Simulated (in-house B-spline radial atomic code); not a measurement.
Successive ionisation energies of fermium; each step leads to the configuration of the next row (after the last: [Xe] 4f14 5d3/2(1)). Dirac energy differences include first-order Breit, QED and recoil terms. NIST's values go from ground level to ground level; the uncertainty of those that are theory runs from under 0.1 % in few-electron ions to several per cent in heavy many-electron ones. Computed with a radial B-spline atomic code at the basis-set limit: Dirac-Hartree-Fock, jj configuration that fills j = l - 1/2 first, finite nuclei.

A number in brackets counts the electrons of a j subshell.

```
  ion                configuration  ionisation energy (eV)  tabulated value (eV)  computed minus tabulated (eV)  highest orbital  largest mean radius (bohr)
Fm15+  [Xe] 4f14 5d10 5f5/2(5) 6s2                   281.8                   300                          -18.2            5f5/2                      1.0933
Fm16+  [Xe] 4f14 5d10 5f5/2(4) 6s2                   307.7                   326                          -18.3            5f5/2                      1.0789
Fm17+  [Xe] 4f14 5d10 5f5/2(3) 6s2                   334.3                   351                          -16.7            5f5/2                      1.0651
Fm18+  [Xe] 4f14 5d10 5f5/2(2) 6s2                   361.5                   377                          -15.5            5f5/2                      1.0518
Fm19+  [Xe] 4f14 5d10 5f5/2(1) 6s2                   389.2                   402                          -12.8            5f5/2                      1.0389
Fm20+           [Xe] 4f14 5d10 6s2                   429.8                   430                           -0.2            6s1/2                      1.0264
Fm21+           [Xe] 4f14 5d10 6s1                   453.1                   453                            0.1            6s1/2                      1.0171
Fm22+               [Xe] 4f14 5d10                       ?                     ?                              ?                ?                           ?
Fm23+  [Xe] 4f14 5d3/2(4) 5d5/2(5)                   648.7                   647                            1.7            5d5/2                     0.68672
Fm24+  [Xe] 4f14 5d3/2(4) 5d5/2(4)                       ?                     ?                              ?                ?                           ?
Fm25+  [Xe] 4f14 5d3/2(4) 5d5/2(3)                   714.5                   716                           -1.5            5d5/2                     0.67558
Fm26+  [Xe] 4f14 5d3/2(4) 5d5/2(2)                   748.0                   749                           -1.0            5d5/2                      0.6702
Fm27+  [Xe] 4f14 5d3/2(4) 5d5/2(1)                   781.9                   782                           -0.1            5d5/2                     0.66495
Fm28+           [Xe] 4f14 5d3/2(4)                   836.8                   837                           -0.2            5d3/2                     0.64304
Fm29+           [Xe] 4f14 5d3/2(3)                       ?                     ?                              ?                ?                           ?
Fm30+           [Xe] 4f14 5d3/2(2)                   907.8                   909                           -1.2            5d3/2                     0.63305
```

Problem. Fill in the row of Fm22+.

Solution. ionisation energy (eV): 616.4; tabulated value (eV): 616; computed minus tabulated (eV): 0.4; highest orbital: 5d5/2; largest mean radius (bohr): 0.69289.

Problem. Fill in the row of Fm24+.

Solution. ionisation energy (eV): 681.4; tabulated value (eV): 680; computed minus tabulated (eV): 1.4; highest orbital: 5d5/2; largest mean radius (bohr): 0.68108.

Problem. Fill in the row of Fm29+.

Solution. ionisation energy (eV): 872.1; tabulated value (eV): 871; computed minus tabulated (eV): 1.1; highest orbital: 5d3/2; largest mean radius (bohr): 0.63778.

Timing: 17 timed runs behind this took 0.69 to 1.4 s of wall time each (median 1.1 s), on one thread (processor not recorded).
